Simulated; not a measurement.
The hassium ion Hs16+, 92 electrons, occupied as [Rn] 5f5.5 6f0.5 (fractional occupations, a model configuration).

Calculated with a radial shooting solver on a logarithmic mesh with Libxc functionals: Dirac Kohn-Sham, LDA (Slater exchange, Perdew-Wang correlation), spin-unpolarised, spherical densities, point nucleus; open shells fill j = l - 1/2 first.

Energy parts (hartree):
total: -42853.6832
kinetic: 59876.9643
electron-nucleus: -116348.7451
Hartree: 14235.7042
exchange-correlation: -617.6065

Orbitals (lengths in bohr, moments of r in powers of bohr; r(90%) holds 90 % of the orbital's charge):
orbital,occ.,eigenvalue (hartree),r(90%),<r^4>
1s1/2,2,-6421.062,0.0198,7.732e-08
2s1/2,2,-1292.442,0.0692,9.542e-06
2p1/2,2,-1251.293,0.0589,5.147e-06
2p3/2,4,-925.8551,0.0759,0.00001387
3s1/2,2,-352.1927,0.169,0.0003428
3p1/2,2,-333.8609,0.161,0.0002820
3p3/2,4,-255.7828,0.193,0.0005764
3d3/2,4,-229.3694,0.171,0.0003496
3d5/2,6,-215.4823,0.179,0.0004208
4s1/2,2,-107.7148,0.350,0.006489
4p1/2,2,-99.17580,0.349,0.006359
4p3/2,4,-77.18342,0.407,0.01181
4d3/2,4,-64.50900,0.404,0.01132
4d5/2,6,-60.83390,0.420,0.01318
4f5/2,6,-44.18598,0.403,0.01106
4f7/2,8,-43.11728,0.411,0.01186
5s1/2,2,-36.25144,0.677,0.09328
5p1/2,2,-32.54878,0.696,0.1031
5p3/2,4,-26.20277,0.804,0.1842
5d3/2,4,-20.91020,0.859,0.2365
5d5/2,6,-19.94932,0.890,0.2724
5f5/2,5.5,-13.61287,1.02,0.4563
5f7/2,0,-13.39210,1.03,0.4850
6s1/2,2,-14.86743,1.27,1.175
6p1/2,2,-13.40128,1.34,1.421
6p3/2,4,-11.56579,1.52,2.361
6f5/2,0.5,-6.96649,2.05,7.794
6f7/2,0,-6.90421,2.07,8.109

The highest occupied level is 6f5/2 at -189.57 eV. The configuration is held as typed, so some empty levels lie below it. The density falls to 0.001 e/bohr^3 at r = 2.40 bohr. Summed over all electrons, <r^2> = 23.17 bohr^2, which gives a Langevin (diamagnetic) susceptibility term of -18.3 x 10^-6 cm^3/mol.

Timing: the calculation behind this took 0.31 s of wall time on one thread (processor not recorded).
